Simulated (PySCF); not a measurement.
## How the electrostatic solvation energy scales with the dielectric constant

System: HIOZn, singlet, at a GFN2-xTB geometry (such geometries of metal compounds can be far from the true shape) (core potentials on I). Level: PBE/def2-SVP (PySCF). Sums are taken with unrounded values, so a last digit can differ.

IEF-PCM at a fixed geometry gives E(solvent) - E(gas) = -14.80 kcal/mol in methanol (ε = 32.613). Other solvents: toluene (ε = 2.3741), n-hexane (ε = 1.8819).

Estimate the other solvents by scaling with f(ε) = (ε - 1)/(2ε + 1) (Onsager, for a dipole).

f = 0.4774 for methanol; each estimate is -14.80 × f(ε)/0.4774.
| solvent | f(ε) | estimate (kcal/mol) | IEF-PCM run (kcal/mol) |
|---|---|---|---|
| toluene | 0.2390 | -7.41 | -6.50 |
| n-hexane | 0.1851 | -5.74 | -4.91 |
The scaling leaves out higher multipoles, the cavity's shape and the solute's polarisation. Cavity and dispersion terms are in neither column.
